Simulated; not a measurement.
Results of a calculation; reference values are marked as such.
Species: In3+. Configuration: [Kr] 4d9 5s1 (not the ground configuration). Code: a radial shooting solver on a logarithmic mesh with Libxc functionals. Model: scalar-relativistic Kohn-Sham, PBEsol, spin-polarised, spherical densities, finite nucleus; open shells are filled with parallel spins first (spin-orbit coupling, left out, can overturn this in heavy ions); Fermi nuclear charge, rms radius 4.6156 fm.

Unscreened Slater integrals over Kohn-Sham orbitals (hartree). They are taken over the spin-up orbitals.

\begin{tabular}{lr}
integral & value \\ \hline
F0(5s,5s) & 0.41795 \\
F0(5s,4d) & 0.50420 \\
G2(5s,4d) & 0.076525 \\
F0(5s,4p) & 0.51906 \\
G1(5s,4p) & 0.038051 \\
F0(5s,4s) & 0.52381 \\
G0(5s,4s) & 0.025653 \\
F0(4d,4d) & 0.80429 \\
F2(4d,4d) & 0.40424 \\
F4(4d,4d) & 0.26607 \\
F0(4d,4p) & 0.88088 \\
F2(4d,4p) & 0.44132 \\
G1(4d,4p) & 0.55926 \\
G3(4d,4p) & 0.34376 \\
F0(4d,4s) & 0.90759 \\
G2(4d,4s) & 0.41849 \\
F0(4p,4p) & 0.98354 \\
F2(4p,4p) & 0.51584 \\
F0(4p,4s) & 1.0211 \\
G1(4p,4s) & 0.69372 \\
F0(4s,4s) & 1.0638 \\
\end{tabular}

Derived for the open shells (J is the average intra-shell exchange parameter used in DFT+U). 4d: Racah B = F2/49 - 5 F4/441 = 0.005233 hartree, C = 35 F4/441 = 0.02112 hartree, C/B = 4.04, F4/F2 = 0.658, J = (F2 + F4)/14 = 0.04788 hartree.

Run time: the calculation behind this took 0.21 s (wall time) on one thread (processor not recorded).
